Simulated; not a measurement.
Consider the hydrogenolysis of the Si–S bond: `S[Si]1([ZnH])N[SiH2]1` + H₂ → `[ZnH][SiH]1N[SiH2]1` + H₂S.

Computed with an electronic-structure code on PBE0-D4/def2-TZVP structures; ΔE is electronic, products minus reactants. CBS: MP2 limit from def2 TZ/QZ plus the TZ coupled-cluster correction, frozen cores. This one scheme is used for every species. Functionals use def2-TZVPP. Scalar relativity is left out up to krypton. Each species was taken in one conformer, which may not be the lowest.

`S[Si]1([ZnH])N[SiH2]1`:

```xyz
10

S    -0.093   -2.451   -0.711
Si   -0.198   -0.315   -0.468
Zn   -1.346    0.590   -2.338
N    -0.520    0.289    1.130
Si    1.137    0.764    0.983
H     0.793   -2.679    0.274
H    -2.066    1.241   -3.551
H    -1.260    0.288    1.812
H     1.434    2.222    1.023
H     2.119    0.050    1.846
```

H₂:

Cartesian coordinates in Å:
```
H -0.017 -0.341 0.150
H 0.017 0.341 -0.150
```

`[ZnH][SiH]1N[SiH2]1`:

```xyz
9

Zn   -0.164   -2.602    0.202
Si   -0.794   -0.347   -0.179
N     0.388    0.712   -0.925
Si    0.333    1.420    0.640
H     0.306   -4.058    0.490
H    -2.202   -0.101   -0.625
H     0.807    0.855   -1.826
H     1.566    1.333    1.469
H    -0.240    2.788    0.753
```

H₂S:

Z-matrix (Å, degrees):
```
S
H 1 1.341
H 1 1.341 2 92.3
```

```csv
level,ΔE (kJ/mol)
BLYP,45.6
HF/def2-TZVPP,29.5
CCSD(T)/def2-TZVPP,52.0
CCSD/CBS(def2),50.5
```

Question: What does CCSD(T)/CBS give? (An estimate is asked.)

Answer: The calculation gave: +57.1 kJ/mol. The listed levels differ from it by -11.5, -27.6, -5.1, -6.6 kJ/mol.

Largest T1 diagnostic among the species: 0.015.

Leaving LDA and LC-ωPBE aside and taking each functional with its dispersion term where it has one, the values, not all of them listed here, spread over 18.7 kJ/mol, from CAM-B3LYP-D4 to revPBE-D4. From BLYP to BHLYP (50 % exact exchange), in def2-TZVPP and without D4, ΔE moves by −5.5 kJ/mol.

CCSD(T)/CBS has its own doubt, a few kJ/mol, so smaller differences from it don't rank the levels.

Wall-clock times of runs on species here (2 to 10 atoms): CCSD(T)/def2-TZVPP single point (2 runs), 0.1 to 0.3 s each on 2 threads; PBE-D4/def2-TZVPP single point (4 runs), 0.1 to 3.2 s each on 2 to 4 threads; PBE0-D4/def2-TZVPP single point (4 runs), 0.05 to 5.5 s each on 2 to 4 threads; B3LYP-D4/def2-TZVPP single point (4 runs), 0.1 to 8 s each on 2 to 4 threads; LC-wPBE/def2-TZVPP single point (2 runs), 3 to 3.7 s each on 4 threads; PBE0-D4/def2-TZVP vibrational analysis (4 runs), 0.15 s to 3.3 min each on 2 to 4 threads. They ran on Arm Neoverse V1 or Arm Neoverse V2 (where recorded). Some hosts were shared with other jobs. The program was a development build.
